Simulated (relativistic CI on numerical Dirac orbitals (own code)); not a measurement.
**Ds XLIX: computed level list**

Method of calculation: Dirac-Coulomb-Breit CI, separate exchange-only KLI orbitals for each configuration, model QED (radiative potential, 1s self-energy scaled to tabulated hydrogen-like ionisation energies), unscaled Slater integrals (own radial code, finite nucleus).

CI space (outside the closed core [Kr]): 4d10 4f14 5s2, 4d10 4f14 5s 5p, 4d10 4f14 5s 5d, 4d10 4f14 5s 5f, 4d10 4f14 5s 5g, 4d10 4f14 5p 5d, 4d10 4f13 5s2 5p, 4d10 4f14 5s 6s, 4d10 4f13 5s2 5d, 4d10 4f14 5p 5g, 4d10 4f14 5d 5f, 4d10 4f14 5s 6p, 4d10 4f13 5s2 5f, 4d9 4f14 5s2 5p, 4d10 4f14 5s 6d, 4d10 4f13 5s2 6s, 4d10 4f14 5p2, 4d10 4f13 5p3, 4d10 4f14 5d2, 4d10 4f13 5p 5d2, 4d10 4f14 5f2, 4d10 4f13 5p 5f2, 4d10 4f14 5p 5f, 4d10 4f13 5p2 5f, 4d10 4f14 5g2, 4d10 4f13 5p 5g2, 4d10 4f14 5d 5g, 4d10 4f13 5p 5d 5g. Double excitations out of closed p, d and f shells are left out; levels of such configurations are missing from the list, as are those of other unlisted configurations, and high levels can miss mixing partners. These lack a partner that the ground configuration has and come out too high: 4d10 4f13 5s2 5d, 4d9 4f14 5s2 5p, 4d10 4f13 5s2 6s, 4d10 4f13 5s2 5f.

```csv
No.,Configuration,Term,J,E (eV),%,Next component (%),jj configuration (%)
1,4d10 4f14 5s2,1S,0,0.000,100,,closed (100)
2,4d10 4f14 5s 5p,3P°,0,97.486,100,,5s 5p1/2 (100)
3,4d10 4f14 5s 5p,3P°,1,105.165,70,29 1P°,5s 5p1/2 (100)
4,4d10 4f14 5p2,3P,0,218.804,68,32 1S,5p1/2^2 (100)
5,4d10 4f14 5s 5p,3P°,2,343.594,100,,5s 5p3/2 (100)
6,4d10 4f14 5s 5p,1P°,1,357.186,70,30 3P°,5s 5p3/2 (100)
7,4d10 4f14 5p2,3P,1,457.377,100,,5p1/2 5p3/2 (100)
8,4d10 4f14 5p2,1D,2,459.012,64,33 3P,5p1/2 5p3/2 (97)
9,4d10 4f13 5s2 5p,3D,3,464.822,56,29 3F,4f7/2^7 5p1/2 (100)
10,4d10 4f13 5s2 5p,3G,4,465.469,42,33 1G,4f7/2^7 5p1/2 (100)
11,4d10 4f13 5s2 5p,3G,3,498.467,74,18 1F,4f5/2^5 4f7/2^8 5p1/2 (100)
12,4d10 4f13 5s2 5p,3F,2,500.338,43,33 1D,4f5/2^5 4f7/2^8 5p1/2 (99)
13,4d10 4f14 5s 5d,3D,1,512.337,100,,5s 5d3/2 (100)
14,4d10 4f14 5s 5d,3D,2,516.132,70,28 1D,5s 5d3/2 (96)
15,4d10 4f14 5s 5d,3D,3,554.574,100,,5s 5d5/2 (100)
16,4d10 4f14 5s 5d,1D,2,560.992,69,29 3D,5s 5d5/2 (97)
17,4d10 4f14 5p 5d,3F°,2,616.556,75,20 1D°,5p1/2 5d3/2 (100)
18,4d10 4f14 5p 5d,3D°,1,630.727,51,31 1P°,5p1/2 5d3/2 (100)
19,4d10 4f14 5p 5d,3P°,2,666.526,48,35 3D°,5p1/2 5d5/2 (100)
20,4d10 4f14 5p 5d,3F°,3,667.075,48,29 1F°,5p1/2 5d5/2 (99)
21,4d10 4f14 5p2,3P,2,704.051,65,34 1D,5p3/2^2 (99)
22,4d10 4f13 5s2 5p,3G,5,710.938,100,,4f7/2^7 5p3/2 (100)
23,4d10 4f14 5p2,1S,0,711.564,68,32 3P,5p3/2^2 (100)
24,4d10 4f13 5s2 5p,1D,2,711.757,54,42 3D,4f7/2^7 5p3/2 (99)
25,4d10 4f13 5s2 5p,1F,3,713.409,43,40 3D,4f7/2^7 5p3/2 (100)
26,4d10 4f13 5s2 5p,3F,4,715.280,71,24 1G,4f7/2^7 5p3/2 (100)
27,4d10 4f13 5s2 5p,3D,1,743.061,100,,4f5/2^5 4f7/2^8 5p3/2 (100)
28,4d10 4f13 5s2 5p,3G,4,745.651,53,42 1G,4f5/2^5 4f7/2^8 5p3/2 (100)
29,4d10 4f13 5s2 5p,3F,2,747.183,53,34 3D,4f5/2^5 4f7/2^8 5p3/2 (99)
30,4d10 4f13 5s2 5p,3F,3,748.717,49,25 1F,4f5/2^5 4f7/2^8 5p3/2 (100)
31,4d10 4f14 5s 5f,3F°,2,756.752,100,,5s 5f5/2 (100)
32,4d10 4f14 5s 5f,3F°,3,757.333,70,29 1F°,5s 5f5/2 (97)
33,4d10 4f14 5s 5f,3F°,4,767.907,100,,5s 5f7/2 (100)
34,4d10 4f14 5s 5f,1F°,3,771.800,69,29 3F°,5s 5f7/2 (97)
35,4d10 4f14 5p 5f,3G,3,861.327,73,19 1F,5p1/2 5f5/2 (99)
36,4d10 4f14 5p 5d,3D°,2,867.055,51,25 1D°,5p3/2 5d3/2 (99)
37,4d10 4f14 5p 5f,3F,2,867.171,46,31 1D,5p1/2 5f5/2 (99)
38,4d10 4f14 5p 5d,3P°,0,869.395,100,,5p3/2 5d3/2 (100)
39,4d10 4f14 5p 5d,3P°,1,870.889,59,37 3D°,5p3/2 5d3/2 (99)
40,4d10 4f14 5p 5d,3F°,3,871.859,50,33 1F°,5p3/2 5d3/2 (97)
41,4d10 4f14 5p 5f,3G,4,876.328,42,31 1G,5p1/2 5f7/2 (99)
42,4d10 4f14 5p 5f,3D,3,876.359,53,30 3F,5p1/2 5f7/2 (100)
43,4d10 4f13 5s2 5d,3P°,2,878.310,61,29 3D°,4f7/2^7 5d3/2 (98)
44,4d10 4f13 5s2 5d,3H°,5,881.940,50,40 1H°,4f7/2^7 5d3/2 (100)
45,4d10 4f13 5s2 5d,3F°,3,883.496,42,38 3D°,4f7/2^7 5d3/2 (99)
```

Energies count from the lowest computed level; ° marks odd parity. Filled j subshells are mostly left out of the jj labels.

The mean weight of the leading LS term, summed over parents, in these 45 levels is 68 %, and that of the leading jj configuration (from the same eigenvectors) 99 %, so jj coupling describes them better and the LS labels are nominal.

At this charge energies of transitions that change n are usually good to better than 1 %, and those within a shell (Δn = 0) to a few per cent.

LS names give the leading component of a level, which can be under half, so a name can repeat, a term be missing and a line seem to break the LS rules.

Timing: the calculation behind this took 10 s of wall time on one thread of Intel Xeon Platinum 8259CL (Skylake/Cascade Lake). The host was shared, so the time is rough.
